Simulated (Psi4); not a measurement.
Intended: C₄H₃S (SMILES [c-]1ccsc1), charge -1, singlet, at a GFN2-xTB geometry (a gas-phase anion, which may not be bound at this level), MP2/STO-3G (Psi4).

Input for Psi4:
```
memory 2 GB

molecule {
-1 1
S    -0.00537468   -0.04815724    1.21841919
C     0.01986202    1.30772605   -0.16320033
C    -0.01696070   -1.17565525   -0.08708173
C     0.01720962    0.81295480   -1.37105401
C    -0.00405720   -0.62093181   -1.32562868
H     0.03299419    2.30566269    0.24093354
H    -0.03341327   -2.22952851    0.16092592
H    -0.00990838   -1.25018105   -2.21477794
}

set {
  basis sto-3g
}

enrgy('mp2')
print_variables()
```

What the program printed (banner, timings and long lists left out):

```
Traceback (most recent call last):
  File "psi4", line 375, in <module>
  File "<string>", line 28, in <module>

NameError: name 'enrgy' is not defined

Printing out the relevant lines from the Psithon --> Python processed input file:
    H    -0.03341327   -2.22952851    0.16092592
    H    -0.00990838   -1.25018105   -2.21477794
    """)
    core.IO.set_default_namespace("")
    core.set_global_option("BASIS", "sto-3g")
--> enrgy('mp2')
    print_variables()

!--------------------------------!
!                                !
!  name 'enrgy' is not defined   !
!                                !
!--------------------------------!
```

Q: Diagnose this run.

A: The driver's name is misspelt. The program stops before any SCF cycle: `NameError: name 'enrgy' is not defined`. Mend: energy(...).
```diff
-enrgy('mp2')
+energy('mp2')
 print_variables()
```
The mended run converges to -544.52144 Eh.
